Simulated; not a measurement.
Values are calculated unless marked as measured or tabulated.
Species: Np51+. Configuration: [Kr] 4d6. Level of theory: non-relativistic Kohn-Sham, PBE, spin-polarised, spherical densities, point nucleus; open shells are filled with parallel spins first (spin-orbit coupling, left out, can overturn this in heavy ions); relativity is left out, which matters for an element this heavy (a radial shooting solver on a logarithmic mesh with Libxc functionals).

Unscreened Slater integrals over Kohn-Sham orbitals (cm^-1). They are taken over the spin-up orbitals.

integral,value
"F0(4d,4d)",634570
"F2(4d,4d)",324110
"F4(4d,4d)",221350
"F0(4d,4p)",619690
"F2(4d,4p)",316560
"G1(4d,4p)",380450
"G3(4d,4p)",247380
"F0(4d,4s)",614510
"G2(4d,4s)",288350
"F0(4p,4p)",608240
"F2(4p,4p)",317380
"F0(4p,4s)",603470
"G1(4p,4s)",404800
"F0(4s,4s)",599290

Derived for the open shells (J is the average intra-shell exchange parameter used in DFT+U). 4d: Racah B = F2/49 - 5 F4/441 = 4105 cm^-1, C = 35 F4/441 = 17570 cm^-1, C/B = 4.28, F4/F2 = 0.683, J = (F2 + F4)/14 = 38960 cm^-1.

The run behind this needed 0.15 s on one thread (processor not recorded).
